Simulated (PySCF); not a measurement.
## Two-component Hartree-Fock for Am(66+) (americium, charge +66)

Start: [Ar] 3d10 4s1; 4s1/2 filled at m_j = +1/2. Calculated with PySCF 2.14 in an uncontracted even-tempered set (15 s from 13 bohr⁻², ratio 2.8; 13 p from 17 bohr⁻², ratio 2.8; 8 d from 29 bohr⁻², ratio 2.8; 4 f from 64 bohr⁻², ratio 3): generalised Hartree-Fock with the X2C-1e Hamiltonian and a Gaussian nucleus; one run each with spin-orbit coupling (SO) switched off, then screened by Boettger's factors.

```
spinor shell  electrons  ε, spin-free (eV)  ε, screened SO (eV)  weight of nominal j (screened SO)  rms radius, screened SO (bohr)
       1s1/2          2          -130139.6            -130048.8                              1.000                          0.0145
       2s1/2          2           -28236.7             -28209.4                              1.000                          0.0588
       2p1/2          2           -24021.9             -27378.8                              1.000                          0.0491
       2p3/2          4           -24021.9             -22861.5                              1.000                          0.0590
       3s1/2          2           -10193.5             -10185.9                              1.000                           0.149
       3p1/2          2            -9004.9              -9824.3                              1.000                           0.140
       3d3/2          4            -8042.2              -8176.2                              1.000                           0.136
       3d5/2          6            -8042.2              -7951.4                              1.000                           0.141
       4s1/2          1            -5023.2              -5021.6                              1.000                           0.302
```

(1) Where does 3p3/2 lie, and what is the 3p spin-orbit splitting (screened SO)?

```json
{"quantity": "E (hartree)", "spin-free": "-26420.75226", "screened SO": "-26521.64182"}
{"quantity": "M_J", "spin-free": "1/2", "screened SO": "1/2"}
{"quantity": "⟨J²⟩", "spin-free": "0.750", "screened SO": "0.750"}
{"quantity": "⟨L²⟩", "spin-free": "0.000", "screened SO": "0.198"}
{"quantity": "⟨S²⟩", "spin-free": "0.750", "screened SO": "0.948"}
```

Each row is a mean over spinors that exchange with the open shell spreads.

Breit and QED terms are absent; they matter most for the inner s and p1/2 levels.

Densities and radii are taken from the X2C orbitals without a picture-change correction, which distorts them close to the nucleus.

Without spin-orbit coupling the j labels of p, d and f shells carry no meaning; the spin-free column gives the mean over the occupied spinors of each nl shell.

Results:

(1) At -8713.7 eV, 1110.6 eV above 3p1/2.
